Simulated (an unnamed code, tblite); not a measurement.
Computed vertical ionisation energy of pentacene, `c1ccc2cc3cc4cc5ccccc5cc4cc3cc2c1`. Charge 0, multiplicity 1. The ion is a doublet. Geometry: PBE-D4/def2-SVP. The unnamed code on 8 threads of Intel Xeon Platinum 8488C on a shared host (xTB through tblite); times are rough and summed over both states.

```xyz
36

C     3.0463   -1.6666    5.1243
C     2.0211   -0.9075    5.7800
C     1.0318   -0.2893    5.0465
C     1.0011   -0.3880    3.6132
C     0.0087    0.2295    2.8432
C    -0.0160    0.1285    1.4282
C    -1.0127    0.7485    0.6473
C    -1.0319    0.6450   -0.7586
C    -2.0322    1.2672   -1.5495
C    -2.0459    1.1613   -2.9451
C    -3.0558    1.7893   -3.7518
C    -3.0450    1.6686   -5.1244
C    -2.0200    0.9091   -5.7801
C    -1.0316    0.2897   -5.0466
C    -1.0014    0.3876   -3.6132
C    -0.0095   -0.2308   -2.8431
C     0.0149   -0.1302   -1.4281
C     1.0115   -0.7503   -0.6472
C     1.0309   -0.6466    0.7587
C     2.0316   -1.2681    1.5496
C     2.0458   -1.1614    2.9451
C     3.0565   -1.7883    3.7518
H     3.8278   -2.1531    5.7276
H     2.0301   -0.8220    6.8772
H     0.2437    0.2940    5.5480
H    -0.7787    0.8124    3.3473
H    -1.8001    1.3315    1.1509
H    -2.8198    1.8506   -1.0463
H    -3.8419    2.3719   -3.2465
H    -3.8259    2.1561   -5.7278
H    -2.0286    0.8244   -6.8774
H    -0.2436   -0.2938   -5.5480
H     0.7777   -0.8139   -3.3473
H     1.7990   -1.3333   -1.1508
H     2.8194   -1.8513    1.0464
H     3.8428   -2.3706    3.2465
```

The xTB rows come from tblite.

Q: Estimate what each level gives, at what cost, and how far from experiment: GFN2-xTB; GFN1-xTB; BLYP-D4/def2-SVP; PBE-D4/def2-SVP; PBE0-D4/def2-SVP.

A: 
```csv
level,wall time,ionisation energy (eV),computed − measured (eV),remarks
GFN2-xTB,–,11.24,4.65,–
GFN1-xTB,–,12.20,5.61,–
BLYP-D4/def2-SVP,13 s,5.99,-0.60,restricted SCF unstable in HF (singlet)
PBE-D4/def2-SVP (with forces),15 s,6.18,-0.41,restricted SCF unstable in HF (singlet)
PBE0-D4/def2-SVP,31 s,6.28,-0.31,restricted SCF unstable in HF (singlet)
```

Experiment: gas-phase ionisation energy of pentacene, `c1ccc2cc3cc4cc5ccccc5cc4cc3cc2c1`, 6.59 eV (first ionisation energy, gas phase; literature value; vertical or adiabatic not stated). Source: an earlier gas-phase UPS measurement quoted in Impact of fluorination on interface energetics and growth of pentacene on Ag(111), 2020 (pmc:7492695). Closest: PBE0-D4/def2-SVP. Raw xTB energies of ions are shifted by several eV. The computed values are electronic, without zero-point energy.
